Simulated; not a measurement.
`O=[CH][Al]([OH])[SiH3]` and `C[S][Al]([OH])[SiH3]` differ in one atom or group.

PBE0-D4/def2-TZVP geometries, multiplicity 1. Each molecule was computed in one conformer, which needn't be the lowest.

```
                                        property  `O=[CH][Al]([OH])[SiH3]`
size of the dipole moment (B3LYP/def2-TZVPP) / D                      2.78
           HOMO–LUMO gap (B3LYP/def2-TZVPP) / eV                      3.91
         HOMO–LUMO gap (ωB97M-V/def2-TZVPP) / eV                      8.51
             HOMO–LUMO gap (PBE/def2-TZVPP) / eV                      1.99
            HOMO–LUMO gap (PBE0/def2-TZVPP) / eV                      4.33
               HOMO energy (PBE/def2-TZVPP) / eV                     -5.21
```

(1) Give the same properties after the change, and the shifts. (Estimate.)

## Answers

(1) The calculation gave: 
```csv
property,`C[S][Al]([OH])[SiH3]`,shift
size of the dipole moment (B3LYP/def2-TZVPP) / D,0.97,-1.81
HOMO–LUMO gap (B3LYP/def2-TZVPP) / eV,5.70,1.79
HOMO–LUMO gap (ωB97M-V/def2-TZVPP) / eV,9.96,1.45
HOMO–LUMO gap (PBE/def2-TZVPP) / eV,4.18,2.19
HOMO–LUMO gap (PBE0/def2-TZVPP) / eV,6.10,1.77
HOMO energy (PBE/def2-TZVPP) / eV,-5.96,-0.75
```

With PBE0 the HOMO falls by 0.57 eV and the LUMO rises by 1.20 eV, so the gap widens by about 1.77 eV. PBE moves the HOMO by -0.75 eV and ωB97M-V by -0.53 eV. Dipoles are sizes alone; their direction can turn.

B3LYP here is the variant with VWN-RPA as its local correlation; programs differ in this.

Positive LUMOs are unbound, so they and the gaps depend on the basis.

Wall-clock times of runs on species here (10 to 12 atoms): PBE0-D4/def2-TZVPP single point (2 runs), 3.1 to 3.9 s each; B97M-V/def2-TZVPP single point, 8.5 s; wB97M-V/def2-TZVPP single point (2 runs), 12 to 13 s each; PBE0-D4/def2-TZVP relaxation (2 runs), 25 to 73 s each; PBE0-D4/def2-TZVP vibrational analysis, 2.1 min. They ran on 4 threads of Arm Neoverse V1 or Arm Neoverse V2. The hosts were shared, so the times are rough. The program was a development build.
